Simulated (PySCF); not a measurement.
Geometry:
```
atom   x (Å)   y (Å)   z (Å)
 Au1  -0.010   0.009  -0.669
  C2   0.004   0.001   1.230
  O3   0.022  -0.015   2.361
 Cl4  -0.016   0.005  -2.922
```

Geometry: PBE0-D3(BJ)/def2-SVP; GIAO absolute shieldings from PySCF 2.14.0 with density-fitted response routines, gas phase, scalar relativity only through the core potential, averaged over equivalent atoms.

At B3LYP/pcSseg-1 (def2-TZVP on Au) (98 basis functions, 5.3 s wall time on 1 thread of an x86-64 server CPU, shared host):
```
atoms  σ (ppm)
   C2     14.7
   O3    -17.8
  Cl4    940.2
```

Estimate the result of repeating the calculation with PBE0/pcSseg-1 (def2-TZVP on Au).

## Answers


```
atoms  σ at PBE0/pcSseg-1 (def2-TZVP on Au)  change
   C2                                  17.6    +2.9
   O3                                 -18.4    -0.6
  Cl4                                 969.3   +29.1
```

The largest change is at Cl4 (chlorine bonded to Au). Cost: 98 basis functions, 5.6 s wall time on 1 thread of an x86-64 server CPU, shared host.

Au is described by an effective core potential, so it has no shielding of its own here; spin–orbit effects on the atoms bonded to it, which can be large, are absent, and the values of these neighbours are rough.
